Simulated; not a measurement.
Reactions of C₄H₈BN (`BCC1CC=N1`).

Gas-phase electronic energies from the program, PBE0-D4/def2-TZVP geometries. CCSD(T)/CBS is the MP2 limit (def2-TZVPP, def2-QZVPP) plus CCSD(T) − MP2 in def2-TZVPP, frozen cores. This one scheme is used for every species, atoms too. Functionals use def2-TZVPP. No spin–orbit coupling; open shells (•) take unrestricted orbitals. Spin–orbit coupling would lower the free atoms: a little for B, C. Bonds to Br, Se are less sure, by a few kJ/mol each and by 10 to 20 or more in all where they break to atoms, as the def2 sets lack core-valence functions. Scalar relativity is left out up to krypton. Each species was taken in one conformer, which may not be the lowest. Close contacts that the SMILES don't draw, and that count in the energies: Br···B 2.32 Å in `BCBr`.

| reaction | r2SCAN-D4 (kJ/mol) | CCSD(T)/CBS(def2) (kJ/mol) |
| --- | --- | --- |
| `BCC1CC=N1` → B• + 4 C• + 8 H• + N• | 5646 | 5612 |
| `BCC1CC=N1` + `OC(F)=[Se]` → `BCOC(F)=[Se]` + `C1=NCC1` | 49 | 50 |
| `BCC1CC=N1` + HBr → `BCBr` + `C1=NCC1` | 9 | 12 |
| `BCC1CC=N1` + H₂Se → `[SeH]C1CC=N1` + `BC` | 7 | 8 |
| `BCC1CC=N1` + H₂ → `C1=NCC1` + `BC` | -50 | -48 |

Largest T1 diagnostic: 0.016, for `OC(F)=[Se]`.

Wall-clock times of runs on species here (2 to 14 atoms): PBE0-D4/def2-TZVPP single point (10 runs), 0.05 to 5.5 s each; PBE0-D4/def2-TZVP vibrational analysis (8 runs), 0.15 s to 2.7 min each. They ran on 2 to 4 threads of various AMD EPYC and Arm Neoverse processors (where recorded). Some hosts were shared, and the program was a development build.
